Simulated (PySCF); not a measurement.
Geometry (Å), atoms numbered from 1 in this order:
```xyz
23

Si    3.9068   -0.1657   -0.5594
C     2.1177    0.3485   -0.2995
C     1.4350    0.2576    0.8401
Si   -0.3645    0.7734    1.0584
O    -0.9096    1.3975   -0.3395
Si   -1.2347    1.5005   -1.9189
C    -1.4211   -0.7241    1.5099
C    -2.8092   -0.8685    0.9514
C    -1.7258   -1.7770    0.4783
H     4.4662   -0.6794    0.6927
H     3.9641   -1.2070   -1.5911
H     4.6812    0.9958   -1.0081
H     1.5970    0.7562   -1.1611
H     1.9406   -0.1447    1.7107
H    -0.5426    1.8752    2.0075
H    -2.6692    1.7664   -2.0076
H    -0.8882    0.2359   -2.5714
H    -0.4226    2.6029   -2.4300
H    -1.2920   -1.0949    2.5204
H    -3.1597   -0.1066    0.2717
H    -3.5822   -1.2712    1.5898
H    -1.7448   -2.8121    0.7885
H    -1.3471   -1.6315   -0.5227
```

PySCF 2.14 calculation with PBE0/pcSseg-1 with gauge-including orbitals and GFN2-xTB structure; isolated molecule, relativity neglected, single conformer, averaged over atoms made equivalent by symmetry, fast rotation or ring inversion.

Referencing at the same level of theory: ¹³C (186.93 ppm), ¹H (31.72 ppm), ²⁹Si (349.16 ppm) vs TMS; ¹⁷O (336.08 ppm) vs H2O.

```
      atoms  nucleus  count  Hirshfeld charge  δ (ppm)
         C9      ¹³C      1             -0.09      1.9
         O5      ¹⁷O      1             -0.29        ?
         C3      ¹³C      1             -0.13    161.0
        H14       ¹H      1              0.04     7.09
        H22       ¹H      1              0.05     0.60
         C7      ¹³C      1             -0.14        ?
        H20       ¹H      1              0.04        ?
        H21       ¹H      1              0.05     0.72
        H23       ¹H      1              0.04        ?
H10/H11/H12       ¹H      3             -0.08     4.27
        Si6     ²⁹Si      1              0.39        ?
        H13       ¹H      1              0.04     6.87
        Si4     ²⁹Si      1              0.42    -21.5
        H19       ¹H      1              0.04    -0.38
        H15       ¹H      1             -0.09     5.29
         C8      ¹³C      1             -0.09      3.4
H16/H17/H18       ¹H      3             -0.08        ?
        Si1     ²⁹Si      1              0.31    -71.4
         C2      ¹³C      1             -0.13    149.0
```

Q: Complete the table.

A: 
- C7: -0.8 ppm, three-membered-ring carbon; carbons of three-membered rings are unusually shielded
- H16/H17/H18: 5.17 ppm, hydrogen on a silicon bonded to O
- H20: 0.48 ppm, hydrogen on a three-membered-ring carbon; cyclopropane-type protons are shielded by the ring
- H23: 0.25 ppm, hydrogen on a three-membered-ring carbon; cyclopropane-type protons are shielded by the ring
- Si6: -42.9 ppm, silicon bonded to O, 3 H
- O5: 4.4 ppm, oxygen bonded to 2 Si

Shifts are as computed. Against solution values, carbons near 30 ppm lie about +3 ppm off and those near 130 ppm about +5 ppm. Of 1309 compounds with measured shifts, 239 miss one by over three times the rms of a fit or turn the order of signals round; such compounds aren't used in these exercises. Experimental scales use liquid or dissolved standards, which lie at an offset from isolated H2O (liquid H2O: subtract about 36 ppm).

Run time: the PBE0/pcSseg-1 NMR shielding run behind this (23 atoms in its input) took 2.3 min of wall time on one thread of Arm Neoverse N1, with a peak memory of 1.1 GiB. The host was shared with other jobs, which can slow a run.
